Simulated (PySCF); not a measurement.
Some computed properties have been withheld. Give your best values.

Compound: C6H7N3.
InChI=1S/C6H7N3/c1-4-6-5(2)7-9(3)8-6/h1H,2-3H3

| property | level | value |
| --- | --- | --- |
| rotational constants A, B, C of the GFN2-xTB geometry | GFN2-xTB | ? |
| dipole moment | PBE0/def2-SVPD | ? |
| HOMO energy | PBE0/def2-SVPD | -6.93 eV |
| LUMO energy | PBE0/def2-SVPD | -0.65 eV |
| lowest singlet excitation | TDDFT PBE0/def2-SVPD | ? |
| lowest triplet excitation (Tamm–Dancoff) | TDA PBE0/def2-SVPD | ? |
| static isotropic polarisability | PBE0/def2-SVPD | 92.6 au |
| electronic spatial extent ⟨r²⟩ about the centre of nuclear charge | PBE0/def2-SVPD | 1225 bohr² |
| 13C chemical shifts (computed TMS as zero) by class | GIAO PBE0/pcSseg-1 | 155.3 (1 C), 133.9 (1 C), 92.9 (1 C), 79.1 (1 C), 41.4 (1 C), 13.1 (1 C) ppm |
| 1H chemical shifts (computed TMS as zero) by class | GIAO PBE0/pcSseg-1 | ? |
| isotropic shieldings of nuclei other than C and H, by class | GIAO PBE0/pcSseg-1 | -113 (1 N), -93 (1 N), 4 (1 N) ppm |

The electronic properties come from PySCF, for the isolated species, density fitting. GFN2-xTB frequencies show an imaginary mode (25i cm⁻¹), so this geometry is no minimum at that level. NMR classes are plain means over equivalent atoms (diastereotopic ones count apart unless rotation or inversion swaps them), as if these changed places fast; in this geometry the members of some classes differ.

(1) The rotational constants A, B, C of the GFN2-xTB geometry?

(2) The lowest triplet excitation (Tamm–Dancoff)?

(3) What are the 1H chemical shifts (computed TMS as zero) by class?

(4) Give the dipole moment.

(5) What is the lowest singlet excitation?

Results:

(1) 3.030, 1.329, 0.935 GHz.

(2) 3.99 eV.

(3) 4.17 (3 H), 3.01 (1 H), 2.55 (3 H) ppm.

(4) 0.85 D.

(5) 5.53 eV (224 nm, f = 0.296).

No computed singlet falls in the visible range (750 to 380 nm, 1.65 to 3.26 eV); S1 lies 2.27 eV above its blue end. The 8 singlets span 5.53 to 6.99 eV, and their oscillator strengths add up to 0.46. The polarisability is 13.73 Å³ as a volume (1 au = 0.148185 Å³), or 1.45 au for each of the 64 electrons. The rotational constants make it an asymmetric top with κ = (2B − A − C)/(A − C) = -0.62, nearer the prolate limit (−1).

For the NMR shielding job (PBE0/pcSseg-1), the run took about 70 s of CPU time (one thread, shared machine).
